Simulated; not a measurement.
Harmonic frequencies (cm⁻¹) at PBE0-D4/def2-TZVP from the program: 118, 220, 422, 424, 617, 653, 821, 859, 988, 1161, 1349, 1936, 1969, 2605, 3860.

Each molecule was computed in one conformer, which needn't be the lowest.

(1) Which molecule is it?
A. `[Cl][Al]1[CH2][SiH2]1`
B. `CC(=N)N`
C. `O[BH][SbH2]`
D. `[NH2][SbH][NH2]`

## Answers

(1) C.

Wall-clock times of runs on species here: PBE0-D4/def2-TZVP vibrational analysis (4 runs), 78 s to 2.4 min each. They ran on 2 threads of Arm Neoverse V1. Shared hosts; development build.
